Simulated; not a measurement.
`C=C[SiH2]N[SiH3]` + `[F][Al]([F])[O][SiH3]` → `[SiH3]N[SiH2]O[SiH3]` + `C=[CH][Al]([F])[F]`  (redistribution)

Program: an electronic-structure code. Geometries: PBE0-D4/def2-TZVP. ΔE: electronic, gas phase. CBS: MP2 limit from def2 TZ/QZ plus the TZ coupled-cluster correction, frozen cores. Each species was taken in one conformer, which may not be the lowest.

```csv
species,CCSD/def2-TZVPP energy (Eh)
`C=C[SiH2]N[SiH3]`,-714.24971
`[F][Al]([F])[O][SiH3]`,-807.70761
`[SiH3]N[SiH2]O[SiH3]`,-1002.48324
`C=[CH][Al]([F])[F]`,-519.46620
```

Problem. Work out ΔE.

Solution. ΔE = (-1002.48324) + (-519.46620) − (-714.24971) − (-807.70761) = 0.00788 Eh = +4.9 kcal/mol. CCSD(T)/CBS gives +4.5 kcal/mol.

Largest T1 diagnostic among the species: 0.013.

The D4 term adds −0.9 kcal/mol with B3LYP and −0.6 kcal/mol with PBE0; it sums over pairs of atoms, weighted by their polarisabilities, and B3LYP, whose exchange is more repulsive, gets the larger term.

B3LYP here is the variant with VWN-RPA as its local correlation; programs differ in this.

Wall times of runs on species here: PBE0-D4/def2-TZVP vibrational analysis (3 runs), 1.9 to 3.1 min each. They ran on 2 to 4 threads of Arm Neoverse V2 (where recorded). Some shared hosts; development build.
